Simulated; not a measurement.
Results of a calculation; reference values are marked as such.
Problem. The radon ion Rn84+, configuration 2p2 (not the ground configuration). Level of theory: scalar-relativistic Kohn-Sham, PBEsol, spin-polarised, spherical densities, finite nucleus; open shells are filled with parallel spins first (spin-orbit coupling, left out, can overturn this in heavy ions); Fermi nuclear charge, rms radius 5.6915 fm (a radial shooting solver on a logarithmic mesh with Libxc functionals). Some entries of the table are withheld. Estimate them.

orbital,occ.,eigenvalue (eV),r(max) (bohr)
1s up,0,-112197.0,(1)
2p up,2,-26072.18,0.04237
3p up,0,-11457.23,0.1314

Solution. 
(1) 1s up r(max) (bohr): 0.009081

The run behind this needed 0.04 s (wall time) on one thread (processor not recorded).
